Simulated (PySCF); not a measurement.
## Highest orbital energy against ionisation energy along group 16

Calculated with PySCF 2.14, no spin-orbit coupling. Each cell gives −ε(HOMO) / ΔSCF in eV; NIST values include spin-orbit coupling, (s) semi-empirical, (t) theoretical.

```json
{"species": "O⁺ (aug-cc-pwCVDZ, non-relativistic)", "UHF": "36.155 / 34.530", "LDA": "26.465 / 35.574", "PBE": "26.381 / 35.275", "PBE0": "28.975 / 35.295", "r2SCAN": "27.310 / 35.469", "NIST (lowest levels)": "35.121"}
{"species": "S⁺ (aug-cc-pwCVDZ, non-relativistic)", "UHF": "23.466 / 22.726", "LDA": "17.921 / 23.413", "PBE": "17.933 / 23.316", "PBE0": "19.498 / 23.379", "r2SCAN": "18.487 / 23.520", "NIST (lowest levels)": "23.338"}
{"species": "Se⁺ (aug-cc-pwCVDZ-PP with ECP10MDF, ECP)", "UHF": "21.423 / 20.830", "LDA": "16.391 / 21.383", "PBE": "16.358 / 21.229", "PBE0": "17.806 / 21.335", "r2SCAN": "16.892 / 21.530", "NIST (lowest levels)": "21.196 ± 0.01"}
{"species": "Te⁺ (aug-cc-pwCVDZ-PP with ECP28MDF, ECP)", "UHF": "18.832 / 18.347", "LDA": "14.605 / 18.927", "PBE": "14.538 / 18.748", "PBE0": "15.798 / 18.848", "r2SCAN": "15.003 / 18.998", "NIST (lowest levels)": "18.6 ± 0.4"}
{"species": "Po⁺ (aug-cc-pwCVDZ-PP with ECP60MDF, ECP)", "UHF": "17.903 / 17.463", "LDA": "13.912 / 18.035", "PBE": "13.811 / 17.827", "PBE0": "15.013 / 17.927", "r2SCAN": "14.264 / 18.056", "NIST (lowest levels)": "19.3 ± 1.7 (s)"}
```

Task: How far is −ε(HOMO) from ΔSCF on average for each method, and why?

Result: UHF 0.78 eV; LDA -5.61 eV; PBE -5.47 eV; PBE0 -3.94 eV; r2SCAN -5.12 eV. Hartree-Fock orbital energies lack relaxation and so exceed the ΔSCF value; semilocal functionals have convex E(N) from self-interaction, so their HOMO lies far too high; exact exchange moves hybrids part of the way back.
